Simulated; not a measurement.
All-electron atom: Tb3+ in [Kr] 4d10 4f8 5s1 5p6 6p1 (not the ground configuration).

Calculated with a radial shooting solver on a logarithmic mesh with Libxc functionals: Dirac Kohn-Sham, BLYP, spin-unpolarised, spherical densities, point nucleus; open shells are shared between the two j in proportion to 2j + 1.

Energy parts (eV):
part                      energy
total                 -318805.83
kinetic                348736.25
electron-nucleus      -782420.84
Hartree                121862.60
exchange-correlation    -6983.85

Orbitals (lengths in bohr, moments of r in powers of bohr; r(max) is where P^2 peaks; r(90%) holds 90 % of the orbital's charge):
| orbital | occ. | eigenvalue (eV) | r(90%) | <r^4> | <r^2> | r(max) |
|---|---|---|---|---|---|---|
| 1s1/2 | 2 | -51852.57 | 0.0389 | 1.063e-06 | 0.0006314 | 0.01364 |
| 2s1/2 | 2 | -8624.958 | 0.142 | 0.0001674 | 0.009827 | 0.07766 |
| 2p1/2 | 2 | -8198.133 | 0.125 | 0.0001033 | 0.007123 | 0.05858 |
| 2p3/2 | 4 | -7451.252 | 0.134 | 0.0001370 | 0.008353 | 0.06451 |
| 3s1/2 | 2 | -1944.637 | 0.351 | 0.006467 | 0.06538 | 0.2200 |
| 3p1/2 | 2 | -1759.143 | 0.344 | 0.005860 | 0.06080 | 0.2073 |
| 3p3/2 | 4 | -1604.987 | 0.362 | 0.007235 | 0.06781 | 0.2198 |
| 3d3/2 | 4 | -1285.520 | 0.334 | 0.005197 | 0.05394 | 0.1743 |
| 3d5/2 | 6 | -1251.888 | 0.339 | 0.005546 | 0.05590 | 0.1778 |
| 4s1/2 | 2 | -417.5016 | 0.777 | 0.1589 | 0.3305 | 0.5049 |
| 4p1/2 | 2 | -344.8186 | 0.804 | 0.1801 | 0.3469 | 0.5086 |
| 4p3/2 | 4 | -310.3636 | 0.847 | 0.2222 | 0.3854 | 0.5351 |
| 4d3/2 | 4 | -190.6420 | 0.925 | 0.3138 | 0.4394 | 0.5414 |
| 4d5/2 | 6 | -184.3959 | 0.940 | 0.3357 | 0.4545 | 0.5500 |
| 4f5/2 | 3.42857 | -42.4047 | 1.36 | 1.665 | 0.8247 | 0.5466 |
| 4f7/2 | 4.57143 | -41.5355 | 1.38 | 1.758 | 0.8460 | 0.5515 |
| 5s1/2 | 1 | -83.2449 | 1.84 | 4.946 | 1.843 | 1.163 |
| 5p1/2 | 2 | -62.5178 | 2.05 | 7.624 | 2.256 | 1.257 |
| 5p3/2 | 4 | -57.3818 | 2.17 | 9.534 | 2.524 | 1.329 |
| 6p1/2 | 0.333333 | -20.6169 | 4.79 | 227.0 | 12.69 | 3.130 |
| 6p3/2 | 0.666667 | -19.6682 | 4.98 | 267.1 | 13.80 | 3.282 |

The highest occupied level is 6p3/2 at -19.668 eV. The density falls to 0.001 e/bohr^3 at r = 4.34 bohr.

The run behind this needed 0.26 s of wall time on one thread (processor not recorded).
